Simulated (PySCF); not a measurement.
Order these species by their calculated properties.

All species are isolated and taken at one optimised geometry, non-relativistic unless stated. Electronic properties by PySCF.

The conformers computed, where there is a choice (atom-mapped SMILES and torsion angles):
- `[N:1]#[C:2][c:3]1[cH:4][cH:5][cH:6][cH:7][c:8]1[NH2:9]`: H–N9–C8–C7 16°, H–N9–C8–C7 169°
- `[O:1]=[C:2]=[N:3][c:4]1[cH:5][cH:6][cH:7][cH:8][cH:9]1`: C2–N3–C4–C5 180°
- `[CH:1]#[C:2]/[C:3]([C:4]#[N:5])=[N:6]\[CH:7]1[CH2:8][CH2:9]1`: C3–N6–C7–C8 147°
- `[N:1]#[C:2][CH:3]([C:4]#[N:5])[C@@H:6]1[CH:7]=[CH:8][CH2:9]1`: C2–C3–C6–C7 -73°
- `[N:1]#[C:2][CH2:3][CH2:4][C@H:5]1[CH:6]=[C:7]1[C:8]#[N:9]`: C2–C3–C4–C5 -64°, C3–C4–C5–C6 -144°
- `[CH3:1][S:2][CH2:3][CH2:4][S:5](=[O:6])(=[O:7])[OH:8]`: C1–S2–C3–C4 84°, S2–C3–C4–S5 -79°, C3–C4–S5–O6 99°, H–O8–S5–C4 -136°
- `[NH2:1][C:2](=[O:3])[C@H:4]1[CH:5]=[C:6]([Cl:7])[CH2:8][O:9]1`: N1–C2–C4–C5 -120°, H–N1–C2–O3 3°, H–N1–C2–O3 176°

(1) Rank by HOMO–LUMO gap, lowest first (PBE0/def2-SVPD at GFN2-xTB geometries).
A. `N#CC1=CC=CC=C1N`
B. `N#CC(C#N)[C@@H]1C=CC1`
C. `O=C=Nc1ccccc1`
D. `C#C/C(C#N)=N\C1CC1`
E. `C#CC1=C(C)C=NN=C1`

(2) By how much do the two ends of that ranking differ?

(3) Rank by HOMO energy, lowest first (PBE0/def2-SVPD at GFN2-xTB geometries).
A. `C#C/C(C#N)=N\C1CC1`
B. `C#Cc1cnncc1C`
C. `O=C=Nc1ccccc1`
D. `c1cccc(c1C#N)N`
E. `N#CCC[C@H]1C=C1C#N`

(4) Rank by lowest triplet excitation (Tamm–Dancoff), lowest first (TDA PBE0/def2-SVPD at GFN2-xTB geometries).
A. `C#C/C(C#N)=N\C1CC1`
B. `CSCCS(=O)(=O)O`
C. `N#CC(C#N)[C@@H]1C=CC1`
D. `C#Cc1cnncc1C`
E. `N#CCC[C@H]1C=C1C#N`

(5) Rank by smallest rotational constant, lowest first (GFN2-xTB).
A. `FC1=C(F)OC=CO1`
B. `c1(C#C)cnncc1C`
C. `NC(=O)[C@H]1C=C(Cl)CO1`
D. `C(C#N)C[C@H]1C=C1C#N`
E. `N#CC(C#N)[C@@H]1C=CC1`

(6) Give the two extremes of that set in cm⁻¹.

(7) Rank by lowest singlet excitation, lowest first (TDDFT PBE0/def2-SVPD at GFN2-xTB geometries).
A. `CSCCS(=O)(=O)O`
B. `C#C/C(C#N)=N\C1CC1`
C. `N#CC(C#N)[C@@H]1C=CC1`
D. `C#Cc1cnncc1C`
E. `N#Cc1ccccc1N`
F. `N#CCC[C@H]1C=C1C#N`

(8) Rank by static isotropic polarisability, highest first (PBE0/def2-SVPD at GFN2-xTB geometries).
A. `FC1=C(F)OC=CO1`
B. `N#CC(C#N)[C@@H]1C=CC1`
C. `C#C/C(C#N)=N\C1CC1`
D. `[C@H]1(C(=C1)C#N)CCC#N`
E. `O=C=Nc1ccccc1`
F. `C#Cc1cnncc1C`

(9) By how much do the two ends of that ranking differ?

Answers

(1) E (4.66 eV), A (5.19 eV), D (5.37 eV), C (6.17 eV), B (7.62 eV).

(2) By 2.96 eV, between `N#CC(C#N)[C@@H]1C=CC1` and `C#Cc1cnncc1C`.

(3) E (-8.22 eV), A (-7.81 eV), C (-7.01 eV), B (-6.67 eV), D (-6.53 eV).

(4) D (2.50 eV), A (3.05 eV), E (3.17 eV), C (4.34 eV), B (5.07 eV).

(5) C (0.702 GHz), D (0.840 GHz), E (0.936 GHz), B (1.017 GHz), A (1.356 GHz).

(6) `NC(=O)[C@H]1C=C(Cl)CO1`: 0.0234 cm⁻¹; `FC1=C(F)OC=CO1`: 0.0452 cm⁻¹.

(7) D (3.13 eV), B (4.21 eV), E (4.32 eV), F (5.08 eV), A (5.51 eV), C (6.93 eV).

(8) C (98.7 au), F (93.7 au), E (91.3 au), D (86.3 au), B (82.3 au), A (51.5 au).

(9) By 47.2 au, between `C#C/C(C#N)=N\C1CC1` and `FC1=C(F)OC=CO1`.

Time and hardware: 9 timed runs behind this (inputs of 10 to 16 atoms) needed 25 s to 2.7 min of wall time each (median 59 s), on one thread of various Arm Neoverse and Intel Xeon processors (where recorded). Some hosts were shared with other jobs, which can slow a run.
